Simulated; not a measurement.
Results of a calculation; reference values are marked as such.
Problem. Coulomb parameter of the 5f shell of the nobelium ion No+ in the model configuration [Rn] 5f12.5 7s1 7p1.5, as a second difference U = [E(n + 0.5) + E(n - 0.5) - 2 E(n)] / (0.5)^2 with all orbitals relaxed. "Bare": the charge of the atom changes with n. "Screened": the 7p shell takes up the change at fixed total charge, which measures U(5f,5f) + U(7p,7p) - 2 U(5f,7p). Level of theory: scalar-relativistic Kohn-Sham, PBEsol, spin-unpolarised, spherical densities, point nucleus (a radial shooting solver on a logarithmic mesh with Libxc functionals). Estimate both.

Solution. U(bare) = 14.641 eV, U(screened by 7p) = 7.070 eV, against the Slater integral F0(5f,5f) = 24.882 eV with frozen orbitals.

Run times: 5 timed runs behind this needed 0.22 to 0.23 s of wall time each (median 0.22 s), on one thread (processor not recorded).
